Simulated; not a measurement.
The seaborgium ion Sg3+, configuration [Rn] 5f14 6d3. Method: scalar-relativistic Kohn-Sham, XLYP, spin-polarised, spherical densities, finite nucleus; open shells are filled with parallel spins first (spin-orbit coupling, left out, can overturn this in heavy ions); Fermi nuclear charge, rms radius 5.97 fm (estimated from 0.836 A^(1/3) + 0.57 fm); computed with a radial shooting solver on a logarithmic mesh with Libxc functionals.

Unscreened Slater integrals over Kohn-Sham orbitals (cm^-1). They are taken over the spin-up orbitals.

integral    value
F0(6d,6d)  100130
F2(6d,6d)   53845
F4(6d,6d)   36074
F0(6d,5f)  124490
F2(6d,5f)   37197
F4(6d,5f)   18677
G1(6d,5f)   15330
G3(6d,5f)   12766
G5(6d,5f)  9996.9
F0(6d,6p)  115450
F2(6d,6p)   55981
G1(6d,6p)   61900
G3(6d,6p)   38940
F0(6d,6s)  121170
G2(6d,6s)   28450
F0(5f,5f)  230550
F2(5f,5f)  115950
F4(5f,5f)   76523
F6(5f,5f)   56536
F0(5f,6p)  168640
F2(5f,6p)   69763
G2(5f,6p)   38459
G4(5f,6p)   29523
F0(5f,6s)  199080
G3(5f,6s)   56474
F0(6p,6p)  145000
F2(6p,6p)   79538
F0(6p,6s)  159570
G1(6p,6s)   95292
F0(6s,6s)  182340

Derived for the open shells (J is the average intra-shell exchange parameter used in DFT+U). 6d: Racah B = F2/49 - 5 F4/441 = 689.9 cm^-1, C = 35 F4/441 = 2863 cm^-1, C/B = 4.15, F4/F2 = 0.670, J = (F2 + F4)/14 = 6423 cm^-1.

Run time: the calculation behind this needed 0.28 s of wall time on one thread (processor not recorded).
